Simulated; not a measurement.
Input (PBE0/def2-TZVPD):

Input:
```yaml
crystal:
  periodic: [false, false, false]
  atoms:
    - {symbol: Cu, position_ang: [-0.00000000, -0.00000000, -1.21726486]}
    - {symbol: Br, position_ang: [0.00000000, 0.00000000, 1.00859089]}
basis:
  gaussian:
    orbitals: def2-TZVPD
hamiltonian:
  xc: {name: PBE0}
total_charge: -1
magnetization: {spin_polarized: true, initial_magnetization: 1}
```

Output:

```
Functional definition: PBE0
integrals: 0.05 GiB planned
838 factors; integrals over basis functions are off by at most 1.1e-3 eV
mean field: 0.74 GiB planned
mean field evaluation 1: about -114554.8296 eV, gradient 2.3e2 eV
mean field evaluation 2: about -114207.6300 eV, gradient 4.4e2 eV
mean field evaluation 4: about -114628.3356 eV, gradient 9.6e1 eV
mean field evaluation 8: about -114674.8715 eV, gradient 2.3e-1 eV
mean field evaluation 16: about -114674.9547 eV, gradient 1.6e-3 eV
mean field evaluation 32: about -114671.9638 eV, gradient 5.8e-5 eV
mean field -114674.95466054 eV, -4214.2268542988 hartree, gradient 7.9e-5 eV, S^2 0.753611; 2 other end points of the search recorded, 0 dependent functions left out
reference -114674.95468823 eV, -4214.2268553162 hartree; 33, 32 occupied and 72, 73 virtual orbitals, 838 factors
Total energy: -114674.95468823 eV, -4214.2268553162 hartree
```

This state (charge -1, doublet) is run at the relaxed geometry of the species with charge 0 and multiplicity 1.
